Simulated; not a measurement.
All-electron atom: Tc I in [Kr] 4d3 5s2 4f2 (not the ground configuration).

Method: scalar-relativistic Kohn-Sham, PBE, spin-polarised, spherical densities, finite nucleus; open shells are filled with parallel spins first (spin-orbit coupling, left out, can overturn this in heavy ions); Fermi nuclear charge, rms radius 4.4112 fm; computed with a radial shooting solver on a logarithmic mesh with Libxc functionals.

Energy parts (hartree):
| part | energy |
|---|---|
| total | -4284.52786 |
| kinetic | 4424.11498 |
| electron-nucleus | -10298.27414 |
| Hartree | 1717.18771 |
| exchange-correlation | -127.55640 |

Orbitals (lengths in bohr, moments of r in powers of bohr):
orbital,occ.,eigenvalue (hartree),<1/r>
1s up,1,-767.5867,44.70
1s down,1,-767.5869,44.70
2s up,1,-110.1412,10.08
2s down,1,-110.1244,10.09
2p up,3,-98.64937,9.793
2p down,3,-98.63676,9.794
3s up,1,-19.77095,3.481
3s down,1,-19.76228,3.480
3p up,3,-15.99961,3.313
3p down,3,-15.98973,3.312
3d up,5,-9.90031,3.083
3d down,5,-9.88476,3.083
4s up,1,-3.40271,1.302
4s down,1,-3.31693,1.309
4p up,3,-2.35802,1.168
4p down,3,-2.26645,1.174
4d up,3,-0.86317,0.8819
4d down,0,-0.77215,0.8740
4f up,2,-0.02379,0.1238
5s up,1,-0.57047,0.4883
5s down,1,-0.52933,0.4726

The highest occupied level is 4f up at -0.647 eV. The configuration is held as typed, so some empty levels lie below it. The electron density at the nucleus is 1.023e+05 e/bohr^3 (large components only). The density falls to 0.001 e/bohr^3 at r = 4.37 bohr.

Cost: the run behind this took 0.3 s on one thread (processor not recorded).
